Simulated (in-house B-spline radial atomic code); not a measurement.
Ionisation energies along the 77-electron series, configuration [Xe] 4f14 5d9, as differences of self-consistent energies. Dirac energy differences include first-order Breit, QED and recoil terms. NIST's values go from ground level to ground level; the uncertainty of those that are theory runs from under 0.1 % in few-electron ions to several per cent in heavy many-electron ones. Computed with an all-electron radial atomic-structure program (B-spline basis): Dirac-Hartree-Fock, average of the configuration, finite nuclei.

```csv
ion,configuration after,ionisation energy (eV),IE/(q+1)² (eV),Breit and QED recoil part (eV),tabulated value (eV),tabulated kind,computed minus tabulated (eV)
Pt+,[Xe] 4f14 5d8,17.9,4.4848,0.011309,18.56,measured,-0.6
Au2+,[Xe] 4f14 5d8,?,?,?,?,tabulated theory,?
Hg3+,[Xe] 4f14 5d8,?,?,?,?,measured,?
Tl4+,[Xe] 4f14 5d8,65.9,2.6361,0.0065644,62.6,measured,3.3
Pb5+,[Xe] 4f14 5d8,85.2,2.3673,0.0014806,82.9,tabulated theory,2.3
Bi6+,[Xe] 4f14 5d8,106.0,2.1637,-0.0050765,103,tabulated theory,3.0
Po7+,[Xe] 4f14 5d8,128.2,2.0037,-0.013044,125,tabulated theory,3.2
At8+,[Xe] 4f14 5d8,151.8,1.8743,-0.022366,149,tabulated theory,2.8
Rn9+,[Xe] 4f14 5d8,176.7,1.7673,-0.033058,173.9,tabulated theory,2.8
Fr10+,[Xe] 4f14 5d8,203.0,1.6773,-0.045098,200,tabulated theory,3.0
Ra11+,[Xe] 4f14 5d8,230.5,1.6004,-0.058507,227,tabulated theory,3.5
Ac12+,[Xe] 4f14 5d8,259.2,1.5338,-0.073294,255,tabulated theory,4.2
Th13+,[Xe] 4f14 5d8,289.2,1.4757,-0.089496,285,tabulated theory,4.2
Pa14+,[Xe] 4f14 5d8,320.5,1.4244,-0.10711,316,tabulated theory,4.5
U15+,[Xe] 4f14 5d8,353.0,1.3787,-0.1262,348,tabulated theory,5.0
Np16+,[Xe] 4f14 5d8,386.6,1.3379,-0.14675,382,tabulated theory,4.6
Pu17+,[Xe] 4f14 5d8,?,?,?,?,tabulated theory,?
Am18+,[Xe] 4f14 5d8,457.6,1.2677,-0.19247,451,tabulated theory,6.6
```

Problem. Fill in the row of Au2+.

Solution. ionisation energy (eV): 32.1; IE/(q+1)² (eV): 3.5656; Breit and QED recoil part (eV): 0.011758; tabulated value (eV): 30; computed minus tabulated (eV): 2.1.

Problem. Fill in the row of Hg3+.

Solution. ionisation energy (eV): 48.1; IE/(q+1)² (eV): 3.0093; Breit and QED recoil part (eV): 0.010058; tabulated value (eV): 48.55; computed minus tabulated (eV): -0.4.

Problem. Fill in the row of Pu17+.

Solution. ionisation energy (eV): 421.5; IE/(q+1)² (eV): 1.301; Breit and QED recoil part (eV): -0.16884; tabulated value (eV): 416; computed minus tabulated (eV): 5.5.

Where a p, d or f electron is removed, the computed value is a mean over both j, so part of the spin-orbit splitting enters the gap to the tabulated one, beside averaging over terms, missing correlation and the tabulated value's own uncertainty.

Run times: 36 timed runs behind this took 1.1 to 2.8 s of wall time each (median 1.6 s), on one thread (processor not recorded).
